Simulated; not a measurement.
Input (HF/def2-TZVP):

Input:
```yaml
crystal:
  periodic: [false, false, false]
  atoms:
    - {symbol: Cu, position_ang: [-0.00000000, -0.00000000, -0.05332008]}
    - {symbol: H, position_ang: [0.00000000, 0.00000000, 1.54628228]}
basis:
  gaussian:
    orbitals: def2-TZVP
hamiltonian:
  xc: {name: HF}
magnetization: {spin_polarized: true, initial_magnetization: 2}
relax: {f_tol: 0.003, max_steps: 100}
```

Output:

```
Functional definition: HF
integrals: 0.01 GiB planned
539 factors; integrals over basis functions are off by at most 3.9e-4 eV
mean field: 0.11 GiB planned
mean field evaluation 1: about -44607.6214 eV, gradient 3.6e1 eV
mean field evaluation 2: about -44607.6225 eV, gradient 3.6e1 eV
mean field evaluation 4: about -44610.1884 eV, gradient 4.0e0 eV
mean field evaluation 8: about -44610.0897 eV, gradient 2.9e0 eV
mean field evaluation 16: about -44611.8440 eV, gradient 1.1e-4 eV
mean field evaluation 32: about -44611.5932 eV, gradient 9.1e0 eV
mean field evaluation 64: about -44610.3039 eV, gradient 2.7e1 eV
mean field evaluation 96: about -44606.4728 eV, gradient 1.2e1 eV
mean field evaluation 128: about -44605.0436 eV, gradient 6.2e1 eV
mean field -44611.84401407 eV, -1639.4550285230 hartree, gradient 9.0e-6 eV, S^2 2.005251; 4 other end points of the search recorded, 0 dependent functions left out
the calculation of the forces begins
reference -44611.84401407 eV, -1639.4550285230 hartree; 16, 14 occupied and 35, 37 virtual orbitals, 539 factors
relax step   1: F+E_penalty+E_count = -44611.84401407 eV  Δ(F+E_penalty+E_count) = +0.000e0 eV  max|allowed force component| = 2.622e-1 eV/Å  Δτ_max = 0.0000 Å  (257 SCF iters, accepted)
these checks for a lower state are left out or cut short: starts, cluster_reference, orbital_swaps, neighbouring_geometries, increment
integrals: 0.01 GiB planned
539 factors; integrals over basis functions are off by at most 4.1e-4 eV
mean field: 0.11 GiB planned
mean field -44611.84688307 eV, -1639.4551339570 hartree, gradient 1.4e-5 eV, S^2 2.005630; 0 other end points of the search recorded, 0 dependent functions left out
the calculation of the forces begins
reference -44611.84688307 eV, -1639.4551339570 hartree; 16, 14 occupied and 35, 37 virtual orbitals, 539 factors
relax step   2: F+E_penalty+E_count = -44611.84688307 eV  Δ(F+E_penalty+E_count) = -2.869e-3 eV  max|allowed force component| = 6.587e-2 eV/Å  Δτ_max = 0.0088 Å  (36 SCF iters, accepted)
these checks for a lower state are left out or cut short: starts, cluster_reference, orbital_swaps, neighbouring_geometries, increment
integrals: 0.01 GiB planned
539 factors; integrals over basis functions are off by at most 4.3e-4 eV
mean field: 0.11 GiB planned
mean field -44611.84708655 eV, -1639.4551414349 hartree, gradient 1.1e-5 eV, S^2 2.005775; 0 other end points of the search recorded, 0 dependent functions left out
the calculation of the forces begins
reference -44611.84708655 eV, -1639.4551414349 hartree; 16, 14 occupied and 35, 37 virtual orbitals, 539 factors
relax step   3: F+E_penalty+E_count = -44611.84708655 eV  Δ(F+E_penalty+E_count) = -2.035e-4 eV  max|allowed force component| = 4.709e-4 eV/Å  Δτ_max = 0.0031 Å  (37 SCF iters, accepted)
integrals: 0.01 GiB planned
539 factors; integrals over basis functions are off by at most 4.3e-4 eV
mean field: 0.11 GiB planned
mean field evaluation 160: about -44607.5536 eV, gradient 3.7e1 eV
mean field evaluation 192: about -44611.7371 eV, gradient 2.8e-1 eV
mean field evaluation 224: about -44603.0713 eV, gradient 5.1e1 eV
mean field evaluation 256: about -44610.5206 eV, gradient 9.3e0 eV
mean field evaluation 288: about -44611.7095 eV, gradient 3.4e0 eV
mean field -44611.84708655 eV, -1639.4551414349 hartree, gradient 1.1e-5 eV, S^2 2.005775; 5 other end points of the search recorded, 0 dependent functions left out
the calculation of the forces begins
reference -44611.84708655 eV, -1639.4551414349 hartree; 16, 14 occupied and 35, 37 virtual orbitals, 539 factors
Total energy: -44611.84708655 eV, -1639.4551414349 hartree
Atom 0 at     0.000000    -0.000000    -0.065209 Å, force    -0.000000    -0.000000    -0.000471 eV/Å
Atom 1 at    -0.000000     0.000000     1.558171 Å, force    -0.000000     0.000000     0.000471 eV/Å
Dipole moment:    -0.000000    -0.000000    -0.234665 e Å
```

This is an excited triplet: at this geometry the singlet lies 2.53 eV lower at CCSD(T)/CBS(def2-TZVPPD,def2-QZVPPD).
